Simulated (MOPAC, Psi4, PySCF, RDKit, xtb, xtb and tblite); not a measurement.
Two geometries of SMILES C#CCCS (C₄H₆S), relaxed at GFN2-xTB with one dihedral held; other torsions can differ between them too.

Structure A

```
11

C     -2.5728    -0.1063     0.3649
C     -1.3929    -0.2742     0.4689
C      0.0401    -0.4661     0.5609
C      0.7121    -0.0837    -0.7533
S      2.5260    -0.3378    -0.6013
H     -3.6095     0.0349     0.2926
H      0.4386     0.1506     1.3719
H      0.2531    -1.5137     0.7929
H      0.5359     0.9666    -0.9872
H      0.3500    -0.7090    -1.5698
H      2.8209     0.0589    -1.8366
```

Structure B

```
11

C     -2.5697    -0.1048     0.3300
C     -1.3930    -0.2897     0.4424
C      0.0362    -0.5050     0.5415
C      0.7259    -0.0967    -0.7576
S      2.5431    -0.3594    -0.6357
H     -3.6036     0.0525     0.2516
H      0.4367     0.0843     1.3711
H      0.2308    -1.5615     0.7483
H      0.5702     0.9643    -0.9553
H      0.3549    -0.6767    -1.5990
H      2.6548    -1.2211    -1.6412
```

Task: Which is lower in energy at the level DF-MP2 (frozen core)/cc-pVTZ // GFN2-xTB in Psi4, and by how much?

Result: A is lower, by 2.32 kJ/mol (dihedral C3–C4–S5–H11: 180° in A, 120° in B).

E(B) − E(A) in kJ/mol at the other levels, on the same two geometries: GFN2-xTB (xtb and tblite) 1.12; MMFF94 // GFN2-xTB (RDKit) 3.56; B3LYP/def2-TZVP // GFN2-xTB (Psi4) 2.08; B3LYP-D3(BJ)/def2-TZVP // GFN2-xTB (Psi4) 2.09; PBE/def2-TZVP // GFN2-xTB (Psi4) 1.84; PBE-D3(BJ)/def2-TZVP // GFN2-xTB (Psi4) 1.83; r2SCAN/def2-TZVP // GFN2-xTB (Psi4) 2.10; HF/cc-pVTZ // GFN2-xTB (Psi4) 2.66; UFF // GFN2-xTB (RDKit) 6.32; AM1, restricted, heats of formation // GFN2-xTB (MOPAC) 1.07; PM6, restricted, heats of formation // GFN2-xTB (MOPAC) 0.01; GFN1-xTB // GFN2-xTB (xtb) 0.42; restricted B3LYP/6-31G*, spherical d // GFN2-xTB (PySCF) 2.66; restricted Hartree-Fock/STO-3G // GFN2-xTB (PySCF) 4.18; restricted B3LYP/6-311+G**, spherical d, density fitting // GFN2-xTB (PySCF) 1.57; restricted BP86/6-31G*, spherical d // GFN2-xTB (PySCF) 2.32.
